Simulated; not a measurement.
C2H5AlO2 can be A, `C=[CH][Al]([OH])[OH]`, or B, `C1O[CH2][AlH][O]1`.

Gas-phase electronic energies from the program, PBE0-D4/def2-TZVP geometries. CCSD(T)/CBS is the MP2 limit (def2-TZVPP, def2-QZVPP) plus CCSD(T) − MP2 in def2-TZVPP, frozen cores. Functionals use def2-TZVPP. One conformer a species, not always the lowest.

Question: Which is lower in electronic energy at CCSD(T)/CBS, and by how much? (Best estimate.)

Answer: Computed: A, by 263.9 kJ/mol.

Question: Give E(B) − E(A) in kJ/mol with HF/def2-TZVPP, PBE-D4, ωB97M-V, MP2/def2-TZVPP, PBE0-D4, CCSD/def2-TZVPP, CCSD(T)/def2-TZVPP. (Best estimate.)

Answer: the program gave: HF/def2-TZVPP 267.1, PBE-D4 227.9, ωB97M-V 245.4, MP2/def2-TZVPP 266.1, PBE0-D4 229.9, CCSD/def2-TZVPP 259.3, CCSD(T)/def2-TZVPP 257.2. None reverses the order clearly.

Largest T1 diagnostic: 0.014.

The D4 term adds −3.1 kJ/mol with B3LYP and −1.3 kJ/mol with PBE0; it sums over pairs of atoms, weighted by their polarisabilities, and B3LYP, whose exchange is more repulsive, gets the larger term.

B3LYP here is the variant with VWN-RPA as its local correlation; programs differ in this.

Wall-clock times of runs on species here (10 atoms): PBE-D4/def2-TZVPP single point (2 runs), 2.2 to 2.4 s each; CCSD(T)/def2-TZVPP single point (2 runs), 1.8 to 1.9 min each. They ran on 4 threads of Arm Neoverse V1. The hosts were shared, and the program was a development build.
